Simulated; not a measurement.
Consider the ligand exchange at a Ge–Cl bond: `[CH3][Ge]([OH])([OH])[Cl]` + H–F → `[CH3][Ge]([OH])([OH])[F]` + HCl.

Program: an electronic-structure code. Geometries: PBE0-D4/def2-TZVP. ΔE: electronic, gas phase. CCSD(T)/CBS adds triple-zeta CCSD(T) − MP2 to the extrapolated MP2 energy (def2 sets, frozen cores). This one scheme is used for every species. For Ge outer-core shells are correlated without core-valence functions, which leaves a few kJ/mol of doubt a bond. Scalar relativity is left out up to krypton. Each species was taken in one conformer, which may not be the lowest.

```json
{"species": "`[CH3][Ge]([OH])([OH])[Cl]`", "CCSD(T)/CBS(def2) energy (Eh)": "-2727.42264"}
{"species": "H–F", "CCSD(T)/CBS(def2) energy (Eh)": "-100.39570"}
{"species": "`[CH3][Ge]([OH])([OH])[F]`", "CCSD(T)/CBS(def2) energy (Eh)": "-2367.43423"}
{"species": "HCl", "CCSD(T)/CBS(def2) energy (Eh)": "-460.38127"}
```

Task: Work out ΔE.

Result: ΔE = (-2367.43423) + (-460.38127) − (-2727.42264) − (-100.39570) = 0.00284 Eh = +7.5 kJ/mol.

Largest T1 diagnostic among the species: 0.012.

Leaving LDA and LC-ωPBE aside and taking each functional with its dispersion term where it has one, the values, not all of them listed here, spread over 13.6 kJ/mol, from CAM-B3LYP-D4 to HSE06-D4. At CCSD(T), def2-SVP lies −16.8 kJ/mol from the extrapolated value and def2-TZVPP −4.3 kJ/mol.

Wall-clock times of runs on species here (2 to 10 atoms): CAM-B3LYP-D4/def2-TZVPP single point (4 runs), 0.2 to 4.8 s each; PBE0-D4/def2-TZVP vibrational analysis (4 runs), 1.2 s to 3.1 min each. They ran on 2 to 4 threads of Intel Xeon 6975P-C (where recorded). Some hosts were shared, so the times are rough. The program was a development build.
